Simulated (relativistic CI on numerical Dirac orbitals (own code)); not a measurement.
Radial parameters of Cn37+

Method of calculation: Dirac-Coulomb-Breit CI, orbitals from a KLI potential per configuration, model QED (radiative potential, 1s self-energy scaled to tabulated hydrogen-like ionisation energies up to Z = 110 and extrapolated), unscaled Slater integrals (own radial code, finite nucleus).

Slater integrals F^k, G^k are unscaled and averaged over j, outside the closed core [Kr] 4d10 4f14; ζ comes from projecting the Hamiltonian with its Breit term on Σ l·s of the shell.

- 5s²5p⁶5d⁷: F^2(5d,5d) = 195100, F^4(5d,5d) = 135240, ζ(5d) = 123580 cm⁻¹; <r>(5d) = 0.5298, <r^2>(5d) = 0.316 (bohr units).
- 5s²5p⁶5d⁶5f: F^2(5d,5d) = 195130, F^4(5d,5d) = 135250, ζ(5d) = 123810, F^2(5d,5f) = 187450, F^4(5d,5f) = 128610, G^1(5d,5f) = 230490, G^3(5d,5f) = 149230, G^5(5d,5f) = 109670, ζ(5f) = 22868 cm⁻¹; <r>(5d) = 0.5297, <r^2>(5d) = 0.3159, <r>(5f) = 0.5566, <r^2>(5f) = 0.3514 (bohr units).
- 5s²5p⁵5d⁸: ζ(5p) = 1.3033e+06, F^2(5d,5d) = 195180, F^4(5d,5d) = 135290, F^2(5p,5d) = 200590, G^1(5p,5d) = 244380, G^3(5p,5d) = 156670, ζ(5d) = 124060 cm⁻¹; <r>(5p) = 0.4854, <r^2>(5p) = 0.2649, <r>(5d) = 0.5295, <r^2>(5d) = 0.3157 (bohr units).

(1) Give the Racah parameters of the d shell in 5s²5p⁶5d⁷.

Averages of the first 10 configurations, taken without configuration mixing, which lowers the lowest level and can move excited configurations by several eV; other configurations of the list can lie among them:

```tsv
Configuration	Parity	States	Average energy above the lowest level (eV)
5s²5p⁶5d⁷	even	120	50.0
5s²5p⁶5d⁶5f	odd	2940	280.0
5s²5p⁵5d⁸	odd	270	331.7
5s²5p⁴5d⁹	even	150	616.2
5s²5p⁶5d⁶5g	even	3780	497.9
5s²5p⁶5d⁶6s	even	420	324.0
5s5p⁶5d⁸	even	90	611.6
5s²5p⁶5d⁵5f6s	odd	7056	555.3
5s²5p⁶5d⁶6p	odd	1260	446.2
5s²5p⁶5d⁵6s²	even	252	602.2
```

## Answers

(1) B = F²/49 − 5F⁴/441 = 2448 cm⁻¹ and C = 35F⁴/441 = 10733 cm⁻¹.

The calculation behind this took 1.6 s of wall time on one thread (processor not recorded).
